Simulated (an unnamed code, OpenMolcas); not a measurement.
## SiCNCl2 (SMILES N#C[Si](Cl)Cl): the vertical energy of the quartet above the doublet, rung by rung

The species is SiCNCl2 (5 atoms), meant as a doublet with charge 0. SMILES: `N#C[Si](Cl)Cl`. The coordinates come from a PBE0-D4/def2-TZVP relaxation.

Each level gives the vertical energy of the quartet above the doublet (eV). The values are calculated.

| level | kind | program | value (eV) | less CCSD(T)/def2-SVP | CPU time (all runs) |
| --- | --- | --- | --- | --- | --- |
| USVWN5/def2-SVP | LDA | unnamed code | 6.05 | -0.28 | 7.3 s |
| UM06-L/def2-SVP | meta-GGA | OpenMolcas | 5.85 | -0.48 | - |
| UTPSS/def2-SVP | meta-GGA | OpenMolcas | 5.81 | -0.52 | - |
| UB3LYP/def2-SVP | global hybrid | unnamed code | 5.99 | -0.34 | 15 s |
| UCAM-B3LYP/def2-SVP | range-separated hybrid | unnamed code | 6.02 | -0.31 | 16 s |
| UB2PLYP/def2-SVP | double hybrid | unnamed code | 6.32 | -0.01 | 25 s |
| UPBE-QIDH/def2-SVP | double hybrid | unnamed code | 6.19 | -0.14 | 23 s |
| ROCCSD(T)/def2-SVP | coupled cluster or CI | OpenMolcas | 6.33 | 0.00 | - |

Differences are taken from ROCCSD(T)/def2-SVP for orientation; it has basis-set and higher-order errors of its own. The values span 5.81 to 6.33 eV. CPU times are rough (shared hosts, several kinds of processor).
